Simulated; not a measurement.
The numbers below are computed, except where a source is named.
At31+, configuration [Kr] 4d10 4f8. Code: a radial shooting solver on a logarithmic mesh with Libxc functionals. Model: Dirac Kohn-Sham, PBE, spin-unpolarised, spherical densities, point nucleus; open shells fill j = l - 1/2 first.

Spin-orbit splittings of the eigenvalues, e(l+1/2) - e(l-1/2), with zeta = 2 splitting/(2l+1) and mean radii in bohr:

\begin{tabular}{lrrrrr}
shell & occ. & splitting (eV) & zeta (eV) & <r> j=l-1/2 & <r> j=l+1/2 \\ \hline
2p & 6 & 2602 & 1735 & 0.05195 & 0.06125 \\
3p & 6 & 589.8 & 393.2 & 0.1555 & 0.1722 \\
3d & 10 & 124.1 & 49.64 & 0.1492 & 0.1542 \\
4p & 6 & 160.2 & 106.8 & 0.3511 & 0.3813 \\
4d & 10 & 31.49 & 12.59 & 0.3759 & 0.3846 \\
4f & 8 & 8.423 & 2.407 & 0.3650 & 0.3688 \\
\end{tabular}

Cost: the run behind this took 0.12 s (wall time) on one thread of Arm Neoverse V2. The host was shared, so the time is rough.
